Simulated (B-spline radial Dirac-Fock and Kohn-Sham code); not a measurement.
## 3d3/2 emission of Fr⁶⁺

System: Fr⁶⁺, configuration [Xe] 4f14 5d10 6s2 6p1.

Input of the calculation (task.json; shells as n, l, electrons):

```json
{"items": [{
  "Z": 87,
  "q": 6,
  "cfg": [[1, 0, 2], [2, 0, 2], [2, 1, 6], [3, 0, 2], [3, 1, 6], [3, 2, 10], [4, 0, 2], [4, 1, 6], [4, 2, 10], [4, 3, 14], [5, 0, 2], [5, 1, 6], [5, 2, 10], [6, 0, 2], [6, 1, 1]],
  "A": 223,
  "rrms": 5.6951,
  "do": ["binding", "quiet", "decay"],
  "holes": ["K", "L1", "L2", "L3", "M1", "M2", "M3", "M4", "M5", "N1", "N2", "N3", "N4", "N5", "N6", "N7"]
}]}
```

Run with: `python xray_run.py task.json out`

Calculated with a B-spline atomic structure program, using a relativistic independent-particle model: LDA orbitals of the hole state, radiative multipoles to third order, Auger rates from the Coulomb interaction with a continuum orbital, Dirac-Fock energies.

| line | multipole | energy (eV) | width (meV) | share (%) |
| --- | --- | --- | --- | --- |
| Mζ2 (M4-N2) | E1 | 2123.1 | 4.85 | 3.95 |
| M4-N3 | E1 | 2291.2 | 0.467 | 0.380 |
| Mβ (M4-N6) | E1 | 2873.8 | 116 | 94.7 |
| M4-O2 | E1 | 2953.1 | 1.04 | 0.851 |
| M4-O3 | E1 | 2989.0 | 0.101 | 0.0820 |
| M4-P2 | E1 | 3130.7 | 0.0359 | 0.0292 |

The listed lines hold 100.0 % of the radiative rate. The radiative width is 0.123 eV in the length form and 0.124 eV in the velocity form; the two differ because the transition energies are not eigenvalue differences of the potential that gave the orbitals.
